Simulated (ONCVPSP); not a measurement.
**How hard is this nobelium ONCV potential?**

```json
{
  "Element": "No (Z = 102)",
  "Generator": "ONCVPSP 4.0.1",
  "Type": "optimised norm-conserving Vanderbilt (ONCV)",
  "Functional": "PBE",
  "Relativity": "fully relativistic",
  "Frozen core": "[Xe] 4f14 5d10",
  "Valence charge": "24",
  "Reference configuration": "5f14 6s2 6p6 7s2",
  "Partial waves": "6s+7s: rc 1.80 bohr, ncon 3, nbas 6, qcut 7.3 1/bohr, 2 projectors; 6p: rc 2.35 bohr, ncon 4, nbas 8, qcut 6.6 1/bohr, 3 projectors, debl 1.5 Ha; d scattering state at 0.14 Ha: rc 2.10 bohr, ncon 3, nbas 6, qcut 5.3 1/bohr, 2 projectors, debl 0.4 Ha; 5f: rc 1.50 bohr, ncon 4, nbas 8, qcut 11.8 1/bohr, 3 projectors, debl 2.2 Ha",
  "Local potential": "polynomial inside 1.40 bohr (lpopt 5, dvloc0 1 Ha)",
  "Core correction": "none"
}
```

Open shells are filled in proportion to 2j + 1.

In the d channel the program set the typed energies aside and used 0.050, 0.450 Ha (j = l + 1/2; the other j can differ).

Question: For each optimised wave give the share of its norm inside rc, the residual kinetic energy above qcut (Ha) and the cutoffs (Ha) for errors of 10, 1, 0.1 and 0.01 mHa per electron.

Answer:

```csv
wave,norm inside rc,residual KE,10 mHa,1 mHa,0.1 mHa,0.01 mHa
6s,0.927,2.9e-06,15.0,19.0,22.1,24.9
7s,0.041,3.8e-07,11.1,16.2,20.2,23.1
6p j=3/2,0.883,3.1e-08,4.8,11.1,14.7,17.2
p projector 2 j=3/2,0.081,1.3e-07,4.2,10.7,15.0,17.9
p projector 3 j=3/2,0.129,1.4e-06,5.9,13.9,17.4,19.8
6p j=1/2,0.969,6.8e-09,7.8,10.1,12.1,13.7
p projector 2 j=1/2,0.117,1.6e-07,6.1,8.2,10.0,16.5
p projector 3 j=1/2,0.156,1.8e-06,7.0,9.4,16.5,19.7
d projector 1 j=5/2,0.274,4.8e-06,4.5,6.3,7.8,12.3
d projector 2 j=5/2,0.178,5.0e-06,4.6,6.4,7.9,12.8
d projector 1 j=3/2,0.325,3.3e-06,5.2,7.2,8.9,10.8
d projector 2 j=3/2,0.180,3.3e-06,5.2,7.2,8.8,10.8
5f j=7/2,0.830,2.3e-06,48.0,55.6,61.5,66.4
f projector 2 j=7/2,0.059,2.4e-06,43.4,53.1,60.7,66.4
f projector 3 j=7/2,0.081,1.4e-05,47.7,57.3,64.5,71.0
5f j=5/2,0.855,2.3e-06,48.5,56.0,61.8,66.7
f projector 2 j=5/2,0.058,2.8e-06,43.8,53.5,61.0,66.8
f projector 3 j=5/2,0.084,1.6e-05,48.2,57.8,64.9,71.4
```

The occupied waves need 56 Ha and 62 Ha for 1 and 0.1 mHa. Note: no bound ghost flagged; GHOST(+) flagged for s at 91.2 eV, p3/2 at 260.7 eV. 1 of 4 tests not solved or not reliable.

The ONCVPSP run behind this needed 18 s of wall time on one thread (processor not recorded).
